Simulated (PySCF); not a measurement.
Stepwise substitution at one centre (Ge OCH3-SH). Isolated molecules, 0 K electronic values unless said otherwise. One relaxed conformer stands for each flexible species; it need not be the lowest. Strings in code marks are SMILES.

The S1–T1 gap (TDA) from two functionals at the same geometries (PBE0-D4/def2-SVP), both in PySCF: PBE-D3(BJ)/def2-TZVP and B3LYP-D3(BJ)/def2-TZVP. B3LYP has the VWN-RPA correlation part, as in Gaussian. Excitations are Tamm–Dancoff values on a coarser integration grid. The basis has no diffuse functions, so Rydberg states are missing or too high.

```json
[
 {"species": "0 of 4 OCH3 replaced by SH (`C[O][Ge]([O]C)([O]C)[O]C`)", "PBE-D3(BJ)/def2-TZVP (eV)": "0.31", "B3LYP-D3(BJ)/def2-TZVP (eV)": "0.41"},
 {"species": "1 of 4 OCH3 replaced by SH (`C[O][Ge]([SH])([O]C)[O]C`)", "PBE-D3(BJ)/def2-TZVP (eV)": "0.39", "B3LYP-D3(BJ)/def2-TZVP (eV)": "0.46"},
 {"species": "2 of 4 OCH3 replaced by SH (`C[O][Ge]([SH])([SH])[O]C`)", "PBE-D3(BJ)/def2-TZVP (eV)": "0.35", "B3LYP-D3(BJ)/def2-TZVP (eV)": "0.45"},
 {"species": "3 of 4 OCH3 replaced by SH (`C[O][Ge]([SH])([SH])[SH]`)", "PBE-D3(BJ)/def2-TZVP (eV)": "0.35", "B3LYP-D3(BJ)/def2-TZVP (eV)": "0.43"},
 {"species": "4 of 4 OCH3 replaced by SH (`[SH][Ge]([SH])([SH])[SH]`)", "PBE-D3(BJ)/def2-TZVP (eV)": "0.33", "B3LYP-D3(BJ)/def2-TZVP (eV)": "0.40"}
]
```

Over these rows, drawn at random from the members with no instability flagged (it was tested for open shells, ions and some series alone), PBE minus B3LYP-D3(BJ): mean -0.09 eV, from -0.11 eV to -0.07 eV.
